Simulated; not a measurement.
A set of 12 reactions (redistribution), with CCSD(T)/CBS values in kJ/mol:

| reaction | ΔE |
| --- | --- |
| `C#C[SiH](Cl)Cl` + `[SiH3]C[CH2][GeH3]` → `Cl[SiH](Cl)C[CH2][GeH3]` + `C#C[SiH3]` | -12.4 |
| `N[SiH]([SiH3])BF` + `C=NC[SiH3]` → `C=N[SiH](N)[SiH3]` + `FBC[SiH3]` | -162.1 |
| `[CH3][Ge]([NH2])([F])[F]` + `ClB(Br)Br` → `[CH3][Ge]([F])([F])[Br]` + `NB(Cl)Br` | -114.3 |
| `[F][Sn]([F])([SiH3])[Cl]` + `[CH3][Ga]([CH3])[F]` → `[CH3][Ga]([F])[SiH3]` + `[CH3][Sn]([F])([F])[Cl]` | 15.9 |
| `Cl[SiH](Cl)[GeH3]` + `C=[C]([AlH2])[SiH2]O` → `C=[C]([AlH2])[GeH3]` + `O[SiH2][SiH](Cl)Cl` | 40.6 |
| `CB(S)Br` + `C=CO[Si](F)(F)F` → `C=COB(C)S` + `F[Si](F)(F)Br` | -14.6 |
| `N[CH2][GaH][OH]` + `B/C=C(/O)OC` → `C[O][GaH][OH]` + `B/C=C(\O)CN` | -101.5 |
| `Cl[SiH](Cl)[GeH3]` + `[F][Sb]([SiH3])[Cl]` → `F[SiH](Cl)[GeH3]` + `[SiH3][Sb]([Cl])[Cl]` | -70.7 |
| `[Br][GeH2][Br]` + `F[CH2][AlH][Br]` → `F[CH2][GeH2][Br]` + `[Br][AlH][Br]` | -88.8 |
| `B[N](C)[ZnH]` + `CB(C)F` → `[CH3][ZnH]` + `BN(C)B(C)F` | -45.2 |
| `BCCBC` + `[SiH3]/C=C/Br` → `CB/C=C/Br` + `BCC[SiH3]` | -17.3 |
| `N[CH2][GaH][SiH3]` + `BS[SiH3]` → `B[S][GaH][SiH3]` + `NC[SiH3]` | -49.8 |

Computed with an electronic-structure code on PBE0-D4/def2-TZVP structures; ΔE is electronic, products minus reactants. CCSD(T)/CBS adds triple-zeta CCSD(T) − MP2 to the extrapolated MP2 energy (def2 sets, frozen cores). Double bonds are as drawn, so ΔE can hold a change between cis and trans. Functionals use def2-TZVPP. B3LYP here is the variant with VWN-RPA as its local correlation; programs differ in this. def2 core potentials past Kr. For Br, Ga, Ge, Sb, Sn outer-core shells are correlated without core-valence functions, which leaves a few kJ/mol of doubt a bond. Scalar relativity is left out up to krypton. Each species was taken in one conformer, which may not be the lowest.

(1) Give the mean, mean absolute and largest difference (level minus CCSD(T)/CBS, kJ/mol) for: PBE0-D4, B3LYP-D4, ωB97X-V, B2PLYP, PBE, r2SCAN, PBE0, HF/def2-TZVPP, MP2/def2-TZVPP, CCSD(T)/def2-TZVPP, HF/def2-QZVPP, MP2/def2-QZVPP, HF/CBS(def2), CCSD/CBS(def2). (Estimate.)

The largest T1 diagnostic in the set is 0.016, for `B[N](C)[ZnH]` (customary mark 0.02).

CCSD(T)/CBS is a level of theory with its own doubt, and the functionals carry their triple-zeta basis error, so these figures describe this set and don't rank the functionals.

## Answers

(1) The program gave:
| level | mean | mean absolute | largest |
| --- | --- | --- | --- |
| PBE0-D4 | 1.5 | 4.8 | 15.3 |
| B3LYP-D4 | 0.7 | 4.3 | -11.8 |
| ωB97X-V | 0.9 | 3.6 | -8.2 |
| B2PLYP | 0.2 | 2.8 | -7.5 |
| PBE | 4.4 | 8.0 | 22.2 |
| r2SCAN | 1.5 | 4.3 | 12.9 |
| PBE0 | 2.1 | 5.3 | 16.4 |
| HF/def2-TZVPP | -3.6 | 6.0 | -21.2 |
| MP2/def2-TZVPP | -1.3 | 2.8 | -9.2 |
| CCSD(T)/def2-TZVPP | -0.4 | 1.5 | -3.4 |
| HF/def2-QZVPP | -3.4 | 6.2 | -21.7 |
| MP2/def2-QZVPP | -1.0 | 2.7 | -10.4 |
| HF/CBS(def2) | -3.4 | 6.2 | -21.8 |
| CCSD/CBS(def2) | -0.3 | 1.1 | -2.8 |

Wall times of runs on species here (4 to 15 atoms): PBE0-D4/def2-TZVPP single point (47 runs), 0.85 to 8 s each on 2 to 4 threads, plus one NVIDIA H100 GPU for 2 of the runs; B3LYP-D4/def2-TZVPP single point (47 runs), 1.3 to 13 s each on 2 to 4 threads, plus one NVIDIA H100 GPU for 2 of the runs; MP2/def2-QZVPP single point (42 runs), 2.4 to 57 s each on 2 to 4 threads, plus one NVIDIA H100 GPU for 5 of the runs; PBE0-D4/def2-TZVP relaxation (47 runs), 3.7 s to 2.8 min each on 2 to 4 threads, plus one NVIDIA H100 GPU for 7 of the runs; PBE0-D4/def2-TZVP vibrational analysis (33 runs), 16 s to 7 min each on 2 to 4 threads, plus one NVIDIA H100 GPU for 4 of the runs; CCSD(T)/def2-TZVPP single point (45 runs), 3.1 s to 19 min each on 2 to 4 threads, plus one NVIDIA H100 GPU for 8 of the runs. They ran on various AMD EPYC, Arm Neoverse and Intel Xeon processors (where recorded). Some hosts and some GPUs were shared, so the times are rough. The program was a development build.
